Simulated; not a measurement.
Geometry optimisation, DFT PBEsol, scalar-relativistic, plane waves, PAW.

Input:

```yaml
crystal:
  lattice:
    - [11.518769, 0.0, 0.0]
    - [3.83959, 6.650365, 0.0]
    - [0.0, 0.0, 20.128765]
  atoms:
    - { symbol: H, position: [0.1111111, 0.1666667, 0.0496801] }
    - { symbol: H, position: [0.4444444, 0.1666667, 0.0496801] }
    - { symbol: H, position: [0.7777778, 0.1666667, 0.0496801] }
    - { symbol: H, position: [0.1111111, 0.6666667, 0.0496801] }
    - { symbol: H, position: [0.4444444, 0.6666667, 0.0496801] }
    - { symbol: H, position: [0.7777778, 0.6666667, 0.0496801] }
    - { symbol: Si, position: [0.1111111, 0.1666667, 0.1242004] }
    - { symbol: Si, position: [0.4444444, 0.1666667, 0.1242004] }
    - { symbol: Si, position: [0.7777778, 0.1666667, 0.1242004] }
    - { symbol: Si, position: [0.1111111, 0.6666667, 0.1242004] }
    - { symbol: Si, position: [0.4444444, 0.6666667, 0.1242004] }
    - { symbol: Si, position: [0.7777778, 0.6666667, 0.1242004] }
    - { symbol: Si, position: [-0.1111111, 0.3333333, 0.1631373] }
    - { symbol: Si, position: [0.2222222, 0.3333333, 0.1631373] }
    - { symbol: Si, position: [0.5555556, 0.3333333, 0.1631373] }
    - { symbol: Si, position: [-0.1111111, 0.8333333, 0.1631373] }
    - { symbol: Si, position: [0.2222222, 0.8333333, 0.1631373] }
    - { symbol: Si, position: [0.5555556, 0.8333333, 0.1631373] }
    - { symbol: Si, position: [-0.1111111, 0.3333333, 0.2799482] }
    - { symbol: Si, position: [0.2222222, 0.3333333, 0.2799482] }
    - { symbol: Si, position: [0.5555556, 0.3333333, 0.2799482] }
    - { symbol: Si, position: [-0.1111111, 0.8333333, 0.2799482] }
    - { symbol: Si, position: [0.2222222, 0.8333333, 0.2799482] }
    - { symbol: Si, position: [0.5555556, 0.8333333, 0.2799482] }
    - { symbol: Si, position: [0.0, 0.0, 0.3188852] }
    - { symbol: Si, position: [0.3333333, 0.0, 0.3188852] }
    - { symbol: Si, position: [0.6666667, 0.0, 0.3188852] }
    - { symbol: Si, position: [0.0, 0.5, 0.3188852] }
    - { symbol: Si, position: [0.3333333, 0.5, 0.3188852] }
    - { symbol: Si, position: [0.6666667, 0.5, 0.3188852] }
    - { symbol: F, position: [0.3333333, 0.0, 0.4038382] }
    - { symbol: F, position: [0.6666667, 0.0, 0.4038382] }
    - { symbol: F, position: [0.0, 0.5, 0.4038382] }
    - { symbol: F, position: [0.3333333, 0.5, 0.4038382] }
    - { symbol: F, position: [0.6666667, 0.5, 0.4038382] }
    - { symbol: Si, position: [0.0083158, -0.0137042, 0.4316591], spin: 1.0 }
magnetization:
  spin_polarized: true
basis:
  ecutwfc: 420.0
kpoints:
  mp_grid: { grid: [1, 2, 1] }
hamiltonian:
  xc: pbesol
  pseudopotentials: { kind: paw, paw: { folder: soft_1 } }
scf:
  occupations: { method: gaussian, width: 0.05 }
  lower_state_search: "off"
relax:
  f_tol: 0.03
  max_steps: 60
  adjacent_minimum: "off"
  constraints: [{ sites: [0, 1, 2, 3, 4, 5, 6, 7, 8, 9, 10, 11] }]
```

Command:

```bash
$ dft run input.yaml --threads 4 --pin off --max-ram 10240MiB --backend cpu --events-out ev --progress --plain --runs-dir out
```

Q: Where does it end, and by what steps?

A: The run converged. Limits of this set-up: coarse k mesh, thin slab, slab without dipole correction, PAW files made for another functional, a typed lattice constant that wasn't relaxed here. After 13 steps the energy has fallen by 1.063 eV; Si36 moved furthest, 1.62 Å. Joined: Si22–Si36 (3.77 → 2.47 Å).

| step | energy less start (eV) | largest force component (eV/Å) | accepted |
| --- | --- | --- | --- |
| 0 | 0.0000 | 2.142 | yes |
| 1 | -0.4248 | 1.383 | yes |
| 2 | -0.5726 | 0.800 | yes |
| 3 | -0.6560 | 0.205 | yes |
| 4 | -0.6821 | 0.170 | yes |
| 5 | -0.7110 | 0.241 | yes |
| 6 | -0.7421 | 0.400 | yes |
| 7 | -0.7866 | 0.546 | yes |
| 8 | -0.8585 | 0.672 | yes |
| 9 | -0.9648 | 0.685 | yes |
| 10 | -1.0409 | 0.292 | yes |
| 11 | -1.0371 | 0.174 | no |
| 12 | -1.0618 | 0.050 | yes |
| 13 | -1.0627 | 0.024 | yes |

```xyz
36
Lattice="11.5188 0.0000 0.0000 3.8396 6.6504 0.0000 0.0000 0.0000 20.1288" Properties=species:S:1:pos:R:3
H 1.920 1.108 1.000
H 5.759 1.108 1.000
H 9.599 1.108 1.000
H 3.840 4.434 1.000
H 7.679 4.434 1.000
H 11.519 4.434 1.000
Si 1.920 1.108 2.500
Si 5.759 1.108 2.500
Si 9.599 1.108 2.500
Si 3.840 4.434 2.500
Si 7.679 4.434 2.500
Si 11.519 4.434 2.500
Si -0.010 2.221 3.212
Si 3.838 2.220 3.251
Si 7.676 2.221 3.253
Si 1.929 5.539 3.309
Si 5.763 5.540 3.226
Si 9.594 5.542 3.237
Si -0.085 2.236 5.532
Si 3.803 2.254 5.597
Si 7.618 2.228 5.599
Si 1.827 5.524 5.706
Si 5.739 5.575 5.555
Si 9.536 5.543 5.571
Si 0.054 0.077 6.394
Si 3.796 0.029 6.318
Si 7.573 0.017 6.355
Si 1.836 3.254 6.361
Si 5.711 3.377 6.345
Si 9.535 3.332 6.338
F 3.787 -0.010 7.937
F 7.448 0.040 7.973
F 1.678 2.896 7.945
F 5.746 3.370 7.964
F 9.595 3.304 7.955
Si -1.065 -1.051 7.989
```

Whether the end is a true minimum wasn't checked by a vibrational analysis.

Time of the run: 3.1 min on 4 threads of Arm Neoverse V2, with other jobs on the host, peak memory 3.1 GiB.
